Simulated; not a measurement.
A set of 12 reactions (group exchange), with CCSD(T)/CBS values in kJ/mol:

| reaction | ΔE |
| --- | --- |
| `O[SiH](F)[AlH2]` + `BC` → `C[BH][AlH2]` + `O[SiH2]F` | 17.2 |
| `B[Se]C(C)O` + `F[SiH2][O][GeH3]` → `[BH2][GeH2][O][SiH2]F` + `CC(O)[SeH]` | 125.9 |
| `[BH2][AlH][BH]O` + `BC` → `CBBO` + `[BH2][AlH2]` | -7.7 |
| `C[CH](C)[GaH][CH](C)C` + `CC(=O)C(C)(C)C(C)C` → `C[CH](C)[Ga]([CH](C)C)[CH](C)C` + `CC(=O)C(C)C` | -9.4 |
| `[CH3][AlH][CH2]CCl` + `CO[SiH2][SiH3]` → `[CH3][AlH][O][SiH2][SiH3]` + `CCCCl` | -232.5 |
| `O[CH2][AlH][Cl]` + `CCNC` → `C[NH][AlH][Cl]` + `CCCO` | -152.0 |
| `C[CH2][Ge][O]C` + `FCS` → `C[O][Ge][F]` + `CCCS` | -199.5 |
| `CCC=S` + `CCBr` → `CCCCBr` + `C=S` | 22.5 |
| `F[Si](F)([SiH3])Br` + `C=O` → `O=C[Si](F)(F)[SiH3]` + HBr | 122.4 |
| `[CH3][AlH][CH]=N` + `C#COC` → `C#CO[CH2][AlH][CH3]` + `C=N` | -24.9 |
| `O[BH][GaH2]` + `C#CO` → `OBC#CO` + `[GaH3]` | -81.2 |
| `CC[CH2][ZnH]` + `NC[SiH3]` → `N[CH]([SiH3])[ZnH]` + `CCC` | -2.2 |

Isolated molecules relaxed with PBE0-D4/def2-TZVP; ΔE leaves out vibrations. CCSD(T)/CBS adds triple-zeta CCSD(T) − MP2 to the extrapolated MP2 energy (def2 sets, frozen cores). This one scheme is used for every species. Functionals use def2-TZVPP. B3LYP here is the variant with VWN-RPA as its local correlation; programs differ in this. For Br, Ga, Ge, Se outer-core shells are correlated without core-valence functions, which leaves a few kJ/mol of doubt a bond. Scalar relativity is left out up to krypton. Each species was taken in one conformer, which may not be the lowest.

Question: Give the mean, mean absolute and largest difference (level minus CCSD(T)/CBS, kJ/mol) for: r2SCAN-D4, ωB97X-V, ωB97M-V, r2SCAN, B3LYP, MP2/def2-TZVPP, SCS-MP2/def2-TZVPP, CCSD/def2-TZVPP, CCSD(T)/def2-TZVPP, HF/def2-QZVPP, MP2/def2-QZVPP, SCS-MP2/def2-QZVPP, HF/CBS(def2), MP2/CBS(def2). (Best estimate.)

Answer: The calculation gave: 
| level | mean | mean absolute | largest |
| --- | --- | --- | --- |
| r2SCAN-D4 | -0.2 | 4.7 | -13.5 |
| ωB97X-V | 0.5 | 3.4 | 6.7 |
| ωB97M-V | 0.2 | 3.0 | -6.0 |
| r2SCAN | 0.1 | 4.7 | -13.4 |
| B3LYP | 1.2 | 6.0 | 14.7 |
| MP2/def2-TZVPP | -1.2 | 3.9 | 8.8 |
| SCS-MP2/def2-TZVPP | -1.3 | 2.7 | -7.1 |
| CCSD/def2-TZVPP | -0.8 | 2.4 | 5.0 |
| CCSD(T)/def2-TZVPP | -0.5 | 1.6 | -5.1 |
| HF/def2-QZVPP | -0.9 | 8.0 | 25.4 |
| MP2/def2-QZVPP | -1.0 | 4.1 | -9.1 |
| SCS-MP2/def2-QZVPP | -1.2 | 3.0 | -6.9 |
| HF/CBS(def2) | -0.9 | 8.1 | 25.4 |
| MP2/CBS(def2) | -0.7 | 4.1 | -9.6 |

The largest T1 diagnostic in the set is 0.016, for `C=S` (customary mark 0.02).

CCSD(T)/CBS is a level of theory with its own doubt, and the functionals carry their triple-zeta basis error, so these figures describe this set and don't rank the functionals.

Wall-clock times of runs on species here (2 to 31 atoms): PBE0-D4/def2-TZVPP single point (47 runs), 0.35 to 9.5 s each on 2 to 11 threads, plus one NVIDIA H100 GPU for 6 of the runs; wB97X-V/def2-TZVPP single point (47 runs), 0.95 to 20 s each on 2 to 11 threads, plus one NVIDIA H100 GPU for 6 of the runs; CCSD(T)/def2-QZVPP single point (9 runs), 6.5 s to 3.7 min each on 2 to 4 threads, plus one NVIDIA H100 GPU for 2 of the runs; PBE0-D4/def2-TZVP vibrational analysis (32 runs), 3.5 s to 4.2 min each on 2 to 4 threads, plus one NVIDIA H100 GPU for 2 of the runs. They ran on various AMD EPYC, Arm Neoverse and Intel Xeon processors (where recorded). Some hosts and some GPUs were shared, and the program was a development build.
